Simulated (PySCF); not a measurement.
## From orbital energies to excitation energies

C4H9FGe.
Numbering: `[CH3:1][C@@H:2]1[GeH2:3][CH2:4][C@@H:5]1[F:6]` (hydrogens: H7, H8, H9 on C1; H10 on C2; H11, H12 on Ge3; H13, H14 on C4; H15 on C5)

The calculation used TDDFT B3LYP/def2-SVPD, vertical, gas phase, core orbitals frozen in the response (PySCF). One conformer (not necessarily the lowest) at the PBE0-D3(BJ)/def2-SVP geometry, without solvent, vibrations or thermal averaging. The B3LYP/def2-SVPD calculation is non-relativistic and has no spin–orbit coupling, an omission that weighs most on germanium.

Orbital energies (eV): HOMO-3 -9.08, HOMO-2 -8.89, HOMO-1 -7.86, HOMO -7.49, LUMO -0.12, LUMO+1 0.21, LUMO+2 0.62.

Among the lowest singlets, which states do these configurations lead, and at what energies: HOMO-1→LUMO+1, HOMO-1→LUMO+2, HOMO→LUMO+1, HOMO→LUMO, HOMO→LUMO+2?

```
state  leading configuration  weight  Δε (eV)  E (eV)  E − Δε (eV)      f  other configurations
   S1              HOMO→LUMO    0.79     7.37    6.50        -0.87  0.021           H-1→L (16%)
   S2            HOMO→LUMO+1    0.77     7.70    6.79        -0.91  0.017           H-1→L (19%)
   S4          HOMO-1→LUMO+1    0.93     8.07    7.18        -0.89  0.030                     –
   S5            HOMO→LUMO+2    0.89     8.11    7.31        -0.80  0.086                     –
   S6          HOMO-1→LUMO+2    0.72     8.48    7.63        -0.84  0.066           H→L+3 (19%)
```

E − Δε runs from -0.91 to -0.80 eV. Among themselves, these states come in the order of their orbital differences. Δε is the difference of the two orbital energies.

H and L stand for HOMO and LUMO. The other states: S3 6.91 eV, f 0.083, H-1→L (60%), H→L+1 (15%), H→L (15%).

Summed over the main configurations (up to three a state, each over 8%) of all 6 singlets, the electron leaves HOMO with weight 2.95 and HOMO-1 with weight 2.58.

Rough CPU time on one thread of a shared machine: about 90 s.

The TDDFT B3LYP/def2-SVPD run behind this (15 atoms in its input) took 88 s on one thread (processor not recorded).
